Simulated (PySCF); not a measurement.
BaCl (SMILES [Cl][Ba+]), charge +1, singlet, at a GFN2-xTB geometry (such geometries of metal compounds can be far from the true shape) (core potentials on Ba).

The PySCF input:
```python
from pyscf import gto, scf, dft

mol = gto.Mole()
mol.atom = '''
    Ba   -0.000000   -0.000000   -0.616088
    Cl    0.000000    0.000000    2.029466
'''
mol.basis = 'def2-svp'
mol.ecp = {'Ba': 'def2-svp'}
mol.charge = 1
mol.spin = 0
mol.verbose = 4
mol.build()

mf = dft.RKS(mol)
mf.xc = 'b97m_v'
mf.kernel()
```

Give the HOMO-LUMO gap at the level PySCF with B97M-V/def2-SVP.

4.46 eV

Predict the Mulliken (on the basis functions themselves) charges in atom order from B97M-V/def2-SVP.

Ba1 1.37, Cl2 -0.37

Give the HOMO energy at the level B97M-V/def2-SVP.

-11.11 eV

Predict the number of basis functions from B97M-V/def2-SVP.

41

What is the computed nuclear repulsion energy (B97M-V/def2-SVP)?

34.0043 Eh

Give the total energy at the level B97M-V/def2-SVP.

-485.2916 Eh
